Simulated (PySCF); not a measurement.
Gas-phase reaction: 2 Sb(CH₃)₃ + 3 C₂H₂ (acetylene) ⇌ 2 SbH₃ + 3 C₄H₆ (cyclic)

Energies from PySCF, thermal terms from the rigid-rotor harmonic-oscillator model, ideal gas at 1 bar. † marks an energy on the PBE0/def2-TZVP geometry and frequencies; other levels use their own. MP2 and CCSD(T) freeze the core. All species are closed-shell singlets. Sb: scalar-relativistic def2 core potential, no spin-orbit coupling. MP2 isn't extrapolated to the basis-set limit. CCSD(T) isn't extrapolated to the basis-set limit.

```json
[
 {"level": "CCSD(T)/def2-SVP†", "ΔH°(298 K), kJ": "(withheld)"},
 {"level": "M06-2X/def2-TZVP†", "ΔH°(298 K), kJ": "29"},
 {"level": "MP2/def2-TZVPP†", "ΔH°(298 K), kJ": "54"},
 {"level": "PBE/def2-SVP", "ΔH°(298 K), kJ": "(withheld)"},
 {"level": "PBE0/def2-SVP†", "ΔH°(298 K), kJ": "-189"},
 {"level": "r2SCAN/def2-TZVP†", "ΔH°(298 K), kJ": "-30"},
 {"level": "LDA/def2-TZVP†", "ΔH°(298 K), kJ": "(withheld)"},
 {"level": "ωB97M-V/def2-TZVP†", "ΔH°(298 K), kJ": "(withheld)"}
]
```

Problem. What belongs in the gaps?

Solution. 
- CCSD(T)/def2-SVP†, ΔH°(298 K), kJ: -98
- PBE/def2-SVP, ΔH°(298 K), kJ: -174
- LDA/def2-TZVP†, ΔH°(298 K), kJ: -177
- ωB97M-V/def2-TZVP†, ΔH°(298 K), kJ: -21
